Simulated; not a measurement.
Results of a calculation; reference values are marked as such.
Species: neutral lutetium. Configuration: [Kr] 4d10 4f14 5s2 5p5.5 5d1 6s2 7s0.5 (fractional occupations, a model configuration).

Code: a radial shooting solver on a logarithmic mesh with Libxc functionals. Model: Dirac Kohn-Sham, LDA (Slater exchange, VWN5 correlation), spin-unpolarised, spherical densities, finite nucleus; open shells are shared between the two j in proportion to 2j + 1; Fermi nuclear charge, rms radius 5.37 fm.

Energy parts (eV):
total: -396463.71
kinetic: 441672.35
electron-nucleus: -985734.52
Hartree: 155572.09
exchange-correlation: -7973.63

Orbitals (lengths in bohr, moments of r in powers of bohr; <r^-3> diverges for s and p1/2):
| orbital | occ. | eigenvalue (eV) | <r^-3> | small-component weight |
|---|---|---|---|---|
| 1s1/2 | 2 | -63093.39 | - | 7.10e-02 |
| 2s1/2 | 2 | -10738.82 | - | 1.60e-02 |
| 2p1/2 | 2 | -10255.56 | - | 1.61e-02 |
| 2p3/2 | 4 | -9139.317 | 14140 | 1.46e-02 |
| 3s1/2 | 2 | -2436.275 | - | 5.20e-03 |
| 3p1/2 | 2 | -2221.539 | - | 5.15e-03 |
| 3p3/2 | 4 | -1983.524 | 3140 | 4.74e-03 |
| 3d3/2 | 4 | -1616.923 | 539.5 | 4.63e-03 |
| 3d5/2 | 6 | -1564.905 | 465.3 | 4.52e-03 |
| 4s1/2 | 2 | -487.7865 | - | 1.70e-03 |
| 4p1/2 | 2 | -400.2976 | - | 1.61e-03 |
| 4p3/2 | 4 | -345.9374 | 716.4 | 1.45e-03 |
| 4d3/2 | 4 | -201.6367 | 106.3 | 1.26e-03 |
| 4d5/2 | 6 | -191.7126 | 89.82 | 1.22e-03 |
| 5s1/2 | 2 | -65.2401 | - | 3.51e-04 |
| 5p1/2 | 1.83333 | -40.8002 | - | 2.79e-04 |
| 5p3/2 | 3.66667 | -33.7170 | 91.23 | 2.38e-04 |
| 4f5/2 | 6 | -14.9601 | 14.38 | 7.79e-04 |
| 4f7/2 | 8 | -13.4281 | 13.66 | 7.59e-04 |
| 6s1/2 | 2 | -6.6843 | - | 4.27e-05 |
| 5d3/2 | 0.4 | -4.8377 | 4.813 | 8.56e-05 |
| 5d5/2 | 0.6 | -4.4092 | 3.868 | 7.89e-05 |
| 7s1/2 | 0.5 | -0.9878 | - | 4.71e-06 |

The highest occupied level is 7s1/2 at -0.988 eV. Summed over all electrons, <r^2> = 123.0 bohr^2, which gives a Langevin (diamagnetic) susceptibility term of -97.4 x 10^-6 cm^3/mol. The electron density at the nucleus is 1.107e+06 e/bohr^3. The density falls to 0.001 e/bohr^3 at r = 4.83 bohr.

Run time: the calculation behind this took 0.27 s of wall time on one thread of Arm Neoverse N1. The host was shared with other jobs.
